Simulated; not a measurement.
A set of 12 reactions (group exchange), with CCSD(T)/CBS values in kJ/mol:

```
                                                                    reaction      ΔE
 `[NH2][Zn][O][SiH3]` + `C1CS[SiH2]1` → `[SiH3][SiH]1CCS1` + `[NH2][Zn][OH]`   105.5
                                     `COC(N)(O)F` + CH₄ → `COC(C)(O)F` + NH₃     6.7
                             `C=C=COC` + `CC[Si]F` → `CC(C)[Si]F` + `C=C=CO`   -35.1
      `BrC1B[SiH2]1` + `[OH][AlH][OH]` → `[OH][Al]([OH])[CH]1B[SiH2]1` + HBr  -124.1
      `[NH2][AlH][Cl]` + `OCOC[SiH3]` → `[NH2][Al]([Cl])[CH2][SiH3]` + `OCO`  -122.3
        `F[SiH](F)[SeH]` + `N=C(O)[SiH3]` → `N=C(O)[SiH2][SeH]` + `F[SiH2]F`    13.6
`C=C=C([SiH3])CCl` + `F[CH2][AlH][F]` → `[F][AlH][CH](F)[SiH3]` + `C=C=CCCl`    13.3
                             `B[SiH](C)BF` + SiH₄ → `B[SiH](C)[SiH3]` + `BF`   -29.6
                    `[SH][In]([Cl])[Cl]` + CH₄ → `[CH3][In]([SH])[Cl]` + HCl   119.2
                           `CCOC(=O)C(C)CC` + `CCS` → `CCCCS` + `CCOC(=O)CC`     2.7
                 `F[CH](F)[AlH][SiH3]` + CH₃NH₂ → `NCC(F)F` + `[AlH2][SiH3]`   -25.2
                        `Cl[SiH]1CO[SiH2]1` + CH₄ → `C[SiH]1CO[SiH2]1` + HCl   102.1
```

Program: an electronic-structure code. Geometries: PBE0-D4/def2-TZVP. ΔE: electronic, gas phase. CBS: MP2 limit from def2 TZ/QZ plus the TZ coupled-cluster correction, frozen cores. This one scheme is used for every species. DFT in def2-TZVPP. B3LYP here is the variant with VWN-RPA as its local correlation; programs differ in this. Elements past krypton have def2 core potentials. For Br, In, Se outer-core shells are correlated without core-valence functions, which leaves a few kJ/mol of doubt a bond. Scalar relativity is left out up to krypton. One conformer a species, not always the lowest. Close contacts that the SMILES don't draw, and that count in the energies: Al···F 1.99 Å in `F[CH](F)[AlH][SiH3]`.

**Question.** Give the mean, mean absolute and largest difference (level minus CCSD(T)/CBS, kJ/mol) for: PBE-D4, r2SCAN-D4, ωB97X-V, B2PLYP, r2SCAN, PBE0, B3LYP, MP2/def2-TZVPP, CCSD/def2-TZVPP, CCSD(T)/def2-TZVPP, MP2/def2-QZVPP, SCS-MP2/def2-QZVPP, MP2/CBS(def2), CCSD/CBS(def2). (Estimate.)

**Answer.** The program gave:
```json
{"level": "PBE-D4", "mean": "-0.3", "mean absolute": "6.2", "largest": "-30.8"}
{"level": "r2SCAN-D4", "mean": "1.4", "mean absolute": "4.2", "largest": "7.9"}
{"level": "ωB97X-V", "mean": "2.1", "mean absolute": "3.3", "largest": "10.0"}
{"level": "B2PLYP", "mean": "3.9", "mean absolute": "4.6", "largest": "13.3"}
{"level": "r2SCAN", "mean": "1.7", "mean absolute": "4.4", "largest": "8.3"}
{"level": "PBE0", "mean": "-0.7", "mean absolute": "4.2", "largest": "-14.5"}
{"level": "B3LYP", "mean": "5.1", "mean absolute": "7.3", "largest": "20.6"}
{"level": "MP2/def2-TZVPP", "mean": "0.1", "mean absolute": "3.7", "largest": "7.4"}
{"level": "CCSD/def2-TZVPP", "mean": "0.4", "mean absolute": "3.0", "largest": "-9.3"}
{"level": "CCSD(T)/def2-TZVPP", "mean": "0.2", "mean absolute": "2.4", "largest": "-4.7"}
{"level": "MP2/def2-QZVPP", "mean": "0.2", "mean absolute": "3.1", "largest": "-7.1"}
{"level": "SCS-MP2/def2-QZVPP", "mean": "2.5", "mean absolute": "3.2", "largest": "13.3"}
{"level": "MP2/CBS(def2)", "mean": "0.0", "mean absolute": "3.2", "largest": "-8.4"}
{"level": "CCSD/CBS(def2)", "mean": "0.2", "mean absolute": "1.3", "largest": "5.3"}
```

The largest T1 diagnostic in the set is 0.017, for `[NH2][Zn][OH]` (customary mark 0.02).

CCSD(T)/CBS is a level of theory with its own doubt, and the functionals carry their triple-zeta basis error, so these figures describe this set and don't rank the functionals.

Wall-clock times of runs on species here (2 to 23 atoms): PBE-D4/def2-TZVPP single point (45 runs), 0.25 to 13 s each on 2 to 5 threads, plus one NVIDIA H100 GPU for 4 of the runs; r2SCAN-D4/def2-TZVPP single point (45 runs), 0.6 to 17 s each on 2 to 5 threads, plus one NVIDIA H100 GPU for 4 of the runs; CCSD(T)/def2-QZVPP single point (10 runs), 0.95 to 23 s each on 2 to 4 threads, plus one NVIDIA H100 GPU for 2 of the runs; MP2/def2-QZVPP single point (33 runs), 2.9 to 60 s each on 2 to 5 threads, plus one NVIDIA H100 GPU for 4 of the runs; PBE0-D4/def2-TZVP relaxation (45 runs), 0.65 s to 2.1 min each on 2 to 5 threads, plus one NVIDIA H100 GPU for 4 of the runs; CCSD(T)/def2-TZVPP single point (43 runs), 0.25 s to 18 min each on 2 to 5 threads, plus one NVIDIA H100 GPU for 4 of the runs. They ran on various AMD EPYC, Arm Neoverse and Intel Xeon processors (where recorded). Some hosts and some GPUs were shared, and the program was a development build.
